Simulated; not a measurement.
Values are calculated unless marked as measured or tabulated.
Po LXXV, configuration [Ne].

Level of theory: non-relativistic Kohn-Sham, TPSS, spin-polarised, spherical densities, point nucleus; meta-GGA in the generalised Kohn-Sham scheme; relativity is left out, which matters for an element this heavy (a radial shooting solver on a logarithmic mesh with Libxc functionals).

Energy parts (eV):
| part | energy |
|---|---|
| total | -364385.26 |
| kinetic | 364373.03 |
| electron-nucleus | -747952.32 |
| Hartree | 23051.45 |
| exchange-correlation | -3857.43 |

Orbitals (lengths in bohr, moments of r in powers of bohr; <r^-3> diverges for s and p1/2; r(90%) holds 90 % of the orbital's charge):
1s: occ. 2; eigenvalue (eV) -90071.39; r(90%) 0.0320; <1/r> 83.50
2s: occ. 2; eigenvalue (eV) -20612.24; r(90%) 0.114; <1/r> 20.05
2p: occ. 6; eigenvalue (eV) -20199.89; r(90%) 0.101; <1/r> 20.02; <r^-3> 21830

The highest occupied level is 2p at -20200 eV. The electron density at the nucleus is 4.159e+05 e/bohr^3. Summed over all electrons, <r^2> = 0.04228 bohr^2, which gives a Langevin (diamagnetic) susceptibility term of -0.0335 x 10^-6 cm^3/mol. For comparison, the ionisation energy in NIST's Atomic Spectra Database is 20670 eV (theoretical). In exact Kohn-Sham theory the highest level is minus the ionisation energy; the functional's error, spin-orbit coupling or QED terms that a run lacks, the filling of open shells and the uncertainty of a tabulated value can all part the two.

Run time: the run behind this took 0.04 s of wall time on one thread (processor not recorded).
